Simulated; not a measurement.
`C[CH]([AlH2])[AlH][SiH3]` + `B/C=N\BF` → `B/C=[N]\[AlH][SiH3]` + `C[CH]([AlH2])BF`  (redistribution)

Gas-phase electronic energies from the program, PBE0-D4/def2-TZVP geometries. CCSD(T)/CBS is the MP2 limit (def2-TZVPP, def2-QZVPP) plus CCSD(T) − MP2 in def2-TZVPP, frozen cores. Double bonds are as drawn, so ΔE can hold a change between cis and trans. Functionals use def2-TZVPP. B3LYP here is the variant with VWN-RPA as its local correlation; programs differ in this. Each species was taken in one conformer, which may not be the lowest. Close contacts that the SMILES don't draw, and that count in the energies: N···B 1.97 Å in `B/C=N\BF`; N···B 1.76 Å in `B/C=[N]\[AlH][SiH3]`.

`C[CH]([AlH2])[AlH][SiH3]`:

```xyz
15

C    -0.600    0.578    1.408
C     0.447   -0.435    0.914
Al    2.297    0.043    1.272
Al    0.190   -1.006   -0.932
Si   -1.517    0.138   -2.286
H    -1.627    0.287    1.164
H    -0.439    1.561    0.957
H    -0.565    0.724    2.492
H     0.361   -1.412    1.428
H     3.418   -1.082    1.298
H     2.682    1.569    1.508
H     1.081   -2.191   -1.514
H    -2.879   -0.076   -1.710
H    -1.287    1.613   -2.292
H    -1.562   -0.312   -3.706
```

`B/C=N\BF`:

Cartesian coordinates in Å:
```
B -0.904 0.880 0.245
C 0.270 1.063 -0.727
N 0.691 -0.078 -0.416
B 0.595 -1.336 0.190
F 1.281 -1.588 1.301
H -1.894 0.362 -0.176
H -0.767 1.192 1.388
H 0.752 1.710 -1.459
H -0.024 -2.204 -0.346
```

`B/C=[N]\[AlH][SiH3]`:

Z-matrix (Å, degrees):
```
B
N 1 1.758
Al 1 2.418 2 48.8
C 1 1.540 2 44.0 3 175.4
H 1 1.200 2 113.4 3 -76.3
H 1 1.205 2 112.2 3 68.0
Si 3 2.440 1 109.8 2 104.0
H 3 1.578 1 112.9 2 -102.5
H 4 1.087 1 154.6 2 180.0
H 7 1.489 3 110.8 1 -35.3
H 7 1.491 3 111.7 1 -155.8
H 7 1.490 3 110.8 1 84.7
```

`C[CH]([AlH2])BF`:

```xyz
12

C    -1.046    0.303   -1.005
C     0.093    0.431    0.006
Al    1.422   -1.029   -0.167
B    -0.237    0.490    1.491
F    -1.412    0.036    1.942
H    -1.763   -0.454   -0.684
H    -0.705    0.021   -2.005
H    -1.595    1.244   -1.103
H     0.800    1.248   -0.225
H     2.795   -0.967    0.622
H     1.110   -2.190   -1.201
H     0.540    0.868    2.329
```

Problem. Is it downhill or uphill in electronic energy at CCSD(T)/CBS, and by how much? (Best estimate.)

Solution. The program gave: Downhill: ΔE = -0.57 eV.

Problem. What do these levels give: PBE-D4, r2SCAN-D4, PBE0-D4, B3LYP, SCS-MP2/def2-TZVPP, CCSD/def2-TZVPP? (An estimate is asked.)

Solution. The calculation gave: PBE-D4 -0.54, r2SCAN-D4 -0.57, PBE0-D4 -0.56, B3LYP -0.44, SCS-MP2/def2-TZVPP -0.56, CCSD/def2-TZVPP -0.54 eV.

Largest T1 diagnostic among the species: 0.016.

In def2-TZVPP, CCSD(T) changes the Hartree–Fock value by −0.22 eV (the triples alone add −0.02 eV) and MP2 changes it by −0.27 eV.

Wall times of runs on species here (9 to 15 atoms): PBE-D4/def2-TZVPP single point (4 runs), 1.9 to 6.5 s each on 2 to 4 threads; PBE0-D4/def2-TZVPP single point (4 runs), 2.3 to 7.5 s each on 2 to 4 threads; r2SCAN-D4/def2-TZVPP single point (4 runs), 3.4 to 11 s each on 2 to 4 threads; PBE0-D4/def2-TZVP relaxation (4 runs), 33 s to 2.2 min each on 2 to 4 threads; PBE0-D4/def2-TZVP vibrational analysis, 2 min on 2 threads; CCSD(T)/def2-TZVPP single point (4 runs), 85 s to 23 min each on 2 to 4 threads. They ran on various AMD EPYC and Arm Neoverse processors. The hosts were shared with other jobs. The program was a development build.
